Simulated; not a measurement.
Values are calculated unless marked as measured or tabulated.
These are the eigenvalues of the occupied orbitals of an atom or ion with whole-number occupations (hartree). Code: a radial shooting solver on a logarithmic mesh with Libxc functionals. Model: Dirac Kohn-Sham, PBE, spin-unpolarised, spherical densities, finite nucleus; Fermi nuclear charge, rms radius of each element as measured or else 0.836 A^(1/3) + 0.57 fm.

| orbital | eigenvalue |
|---|---|
| 1s1/2 | -5493.989 |
| 2s1/2 | -1069.661 |
| 2p1/2 | -1037.101 |
| 2p3/2 | -798.7456 |
| 3s1/2 | -279.2996 |
| 3p1/2 | -263.9572 |
| 3p3/2 | -207.5761 |
| 3d3/2 | -183.4660 |
| 3d5/2 | -172.8075 |
| 4s1/2 | -75.96127 |
| 4p1/2 | -68.73679 |
| 4p3/2 | -53.29573 |
| 4d3/2 | -41.91956 |
| 4d5/2 | -39.21115 |
| 4f5/2 | -24.22080 |
| 4f7/2 | -23.45951 |
| 5s1/2 | -18.41288 |
| 5p1/2 | -15.38131 |
| 5p3/2 | -11.31370 |
| 5d3/2 | -6.88016 |
| 5d5/2 | -6.28201 |
| 6s1/2 | -3.43456 |
| 6p1/2 | -2.50996 |
| 6p3/2 | -1.86077 |
| 5f5/2 | -1.38605 |
| 5f7/2 | -1.29544 |

Which element is it, and in what charge state? The configuration may be excited. Open shells, if any, are shared by 2j + 1.

Answer. Z = 102, nobelium, charge +3: No3+ in [Rn] 5f13. The list shows which subshells hold electrons but not how many an open one holds; the 1s level, -5494 hartree, gives Z - s = 104.8 by -(Z - s)^2/2, which with screening and relativity narrows Z to a few neighbours, and the depths of the outer levels then fix element, charge and occupations together.

Cost: the calculation behind this took 0.28 s on one thread (processor not recorded).
